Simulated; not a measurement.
Reaction (cleavage of the Si–Al bond): `O=[CH][Al]([OH])[SiH3]` + `C=C[Si](N)(O)F` → `C=C[Si](N)(F)O[SiH3]` + `O=[CH][AlH][OH]`

Gas-phase electronic energies from the program, PBE0-D4/def2-TZVP geometries. CCSD(T)/CBS is the MP2 limit (def2-TZVPP, def2-QZVPP) plus CCSD(T) − MP2 in def2-TZVPP, frozen cores. Functionals use def2-TZVPP. B3LYP here is the variant with VWN-RPA as its local correlation; programs differ in this. One conformer a species, not always the lowest.

`O=[CH][Al]([OH])[SiH3]`:

Cartesian coordinates in Å:
```
O -1.456 -1.284 1.587
C -1.866 -0.541 0.720
Al -0.415 0.341 -0.383
O -0.763 1.427 -1.638
Si 1.900 -0.213 0.161
H -2.974 -0.417 0.618
H -1.631 1.705 -1.923
H 2.860 0.494 -0.732
H 2.212 0.166 1.567
H 2.133 -1.678 0.023
```

`C=C[Si](N)(O)F`:

Cartesian coordinates in Å:
```
C 1.504 1.122 0.431
C 0.307 0.820 0.927
Si -0.839 -0.399 0.145
N 0.049 -1.434 -0.870
O -2.068 0.264 -0.708
F -1.600 -1.147 1.331
H 2.160 1.850 0.901
H 1.879 0.651 -0.473
H -0.017 1.328 1.834
H -0.432 -2.006 -1.545
H 0.885 -1.887 -0.537
H -1.827 0.837 -1.436
```

`C=C[Si](N)(F)O[SiH3]`:

Cartesian coordinates in Å:
```
C 1.905 -1.243 -0.012
C 1.723 -0.022 0.485
Si 0.087 0.828 0.502
N -0.360 1.214 2.089
F 0.158 2.222 -0.275
O -0.988 -0.086 -0.305
Si -1.748 -0.476 -1.697
H 2.875 -1.732 -0.005
H 1.086 -1.807 -0.449
H 2.580 0.493 0.915
H -1.073 1.899 2.282
H -0.292 0.529 2.823
H -1.283 -1.815 -2.145
H -1.459 0.523 -2.757
H -3.212 -0.528 -1.451
```

`O=[CH][AlH][OH]`:

Cartesian coordinates in Å:
```
O -2.236 -0.211 -0.842
C -1.422 -0.338 0.047
Al 0.473 0.226 -0.334
O 1.571 0.021 0.939
H -1.769 -0.760 1.024
H 0.882 0.819 -1.740
H 2.500 0.243 0.906
```

| level | ΔE (kJ/mol) | difference from CCSD(T)/CBS |
| --- | --- | --- |
| PBE0-D4 | -78.2 | 17.6 |
| B3LYP-D4 | -98.6 | -2.8 |
| ωB97X-V | -94.7 | 1.1 |
| ωB97M-V | -99.7 | -3.9 |
| B2PLYP | -99.2 | -3.4 |
| r2SCAN | -87.6 | 8.2 |
| PBE0 | -75.8 | 20.0 |
| B3LYP | -94.6 | 1.2 |
| HF/def2-TZVPP | -123.3 | -27.5 |
| CCSD(T)/def2-TZVPP | -94.0 | 1.8 |
| HF/def2-QZVPP | -126.6 | -30.8 |
| MP2/def2-QZVPP | -104.7 | -8.9 |
| SCS-MP2/def2-QZVPP | -109.2 | -13.4 |
| HF/CBS(def2) | -127.0 | -31.2 |
| MP2/CBS(def2) | -104.3 | -8.5 |
| CCSD/CBS(def2) | -99.9 | -4.1 |
| CCSD(T)/CBS | -95.8 | 0 |

Largest T1 diagnostic among the species: 0.016.

The D4 term adds −4.1 kJ/mol with B3LYP and −2.4 kJ/mol with PBE0; it sums over pairs of atoms, weighted by their polarisabilities, and B3LYP, whose exchange is more repulsive, gets the larger term. In def2-TZVPP, CCSD(T) changes the Hartree–Fock value by +29.3 kJ/mol (the triples alone add +4.1 kJ/mol) and MP2 changes it by +20.8 kJ/mol.

CCSD(T)/CBS has its own doubt, a few kJ/mol and more with outer-core shells, so smaller differences from it don't rank the levels.

Wall times of runs on species here (7 to 15 atoms): PBE0-D4/def2-TZVPP single point (4 runs), 2.3 to 4.2 s each on 2 to 4 threads, plus one NVIDIA H100 GPU for one of the runs; wB97X-V/def2-TZVPP single point (4 runs), 3.5 to 14 s each on 2 to 4 threads, plus one NVIDIA H100 GPU for one of the runs; B97M-V/def2-TZVPP single point (3 runs), 7 to 12 s each on 2 to 4 threads; MP2/def2-QZVPP single point (4 runs), 4.7 to 34 s each on 2 to 4 threads, plus one NVIDIA H100 GPU for one of the runs; PBE0-D4/def2-TZVP relaxation (4 runs), 21 s to 2.5 min each on 2 to 4 threads, plus one NVIDIA H100 GPU for one of the runs; PBE0-D4/def2-TZVP vibrational analysis (3 runs), 73 s to 3.8 min each on 2 to 4 threads. They ran on AMD EPYC 7R13 or Arm Neoverse V1 (where recorded). Some hosts and some GPUs were shared, so the times are rough. The program was a development build.
